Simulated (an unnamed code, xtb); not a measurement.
One start, two levels: Ti(OH)4 (intended: bonds 4 H–O, 4 O–Ti), bond O8-H9 stretched by 1.4 A.

```xyz
9

Ti    -0.0470    -0.0405    -0.1660
O     -0.1705     0.2154    -1.8656
H     -0.4435     0.8530    -2.5275
O      0.3038     1.4220     0.6831
H     -0.2693     1.9675     1.2300
O     -1.5769    -0.6091     0.4412
H     -1.9161    -1.4981     0.2963
O      1.1557    -1.2439     0.1994
H      2.9639    -1.0668     1.7090
```
Charge 0, spin multiplicity 3.

With GFN2-xTB as run in xtb the first stationary point (minimum) lies 144.9 kJ/mol below the start; it rearranges (lost O8–H9; formed Ti1–H9); point group C1.

Question: What does PBE0/def2-TZVP, unrestricted as run in the unnamed code give from the same start?

Answer: A different structure: the first stationary point (not proven a minimum (small imaginary modes left: 12i cm⁻¹)) lies 50.6 kJ/mol below the start; it ends as separated H3O4Ti + H (closest contact O8···H9 3.7 Å); point group C1.
Distances (Å): Ti1–O2 1.799, Ti1–O4 1.793, Ti1–O6 1.795, Ti1–O8 1.835, O2–H3 0.959, O4–H5 0.958, O6–H7 0.957; angles (°): O2–Ti1–O4 114.1, O2–Ti1–O6 109.8, O2–Ti1–O8 105.4, O4–Ti1–O6 111.1, O4–Ti1–O8 105.5, O6–Ti1–O8 110.7, Ti1–O2–H3 131.7, Ti1–O4–H5 133.9, Ti1–O6–H7 134.1; closest contact between the pieces: O8···H9 3.68. The multiplicity was held at 3; other spin states were not compared, and one may lie lower.
GFN2-xTB: This xTB method has no spin polarisation; the multiplicity only sets the occupations.
PBE0: Another start of this set ends 162.7 kJ/mol lower at this level (the intended structure, bonds 4 H–O, 4 O–Ti; C1).
PBE0: <S²> = 2.01.
PBE0: Which piece holds the spin is not read from the run.
PBE0: Distances between the pieces and their soft modes are only loosely converged. Bonds are judged by distance (1.2 times the sum of covalent radii, 1.32 for bridging hydrogen, 1.5 where pieces are held stiffly; atoms across a flat four-ring of two O, N, S or halogen bridges, and doubly bridged s-block atoms, are not joined).
